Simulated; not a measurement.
Reaction (formal exchange of groups at a B–N bond): `CN(C)BF` + `C[SiH](O)S` → `C[Si](O)(S)BF` + `CNC`

Calculated with an electronic-structure code (gas phase, PBE0-D4/def2-TZVP geometries, no zero-point term in ΔE). CBS: MP2 limit from def2 TZ/QZ plus the TZ coupled-cluster correction, frozen cores. DFT in def2-TZVPP. B3LYP here is the variant with VWN-RPA as its local correlation; programs differ in this. Each species was taken in one conformer, which may not be the lowest.

Question: Is it downhill or uphill in electronic energy at CCSD(T)/CBS, and by how much? (Estimate.)

Answer: Computed: Uphill: ΔE = +43.8 kcal/mol.

Question: What do these levels give: r2SCAN-D4, B3LYP-D4, ωB97X-V, ωB97M-V, B2PLYP, PBE, B3LYP, MP2/def2-TZVPP, SCS-MP2/def2-TZVPP, HF/def2-QZVPP, SCS-MP2/def2-QZVPP, HF/CBS(def2)? (Estimate.)

Answer: The calculation gave: r2SCAN-D4 43.8, B3LYP-D4 43.4, ωB97X-V 43.0, ωB97M-V 44.5, B2PLYP 44.5, PBE 41.3, B3LYP 43.7, MP2/def2-TZVPP 45.7, SCS-MP2/def2-TZVPP 45.0, HF/def2-QZVPP 44.7, SCS-MP2/def2-QZVPP 44.9, HF/CBS(def2) 44.7 kcal/mol.

Largest T1 diagnostic among the species: 0.013.

From PBE to PBE0 (25 % exact exchange), in def2-TZVPP and without D4, ΔE moves by +1.3 kcal/mol.

Wall-clock times of runs on species here: PBE0-D4/def2-TZVP vibrational analysis (3 runs), 67 s to 2.5 min each. They ran on 2 to 4 threads of Arm Neoverse V2 or Intel Xeon 6975P-C (where recorded). Some shared hosts; development build.
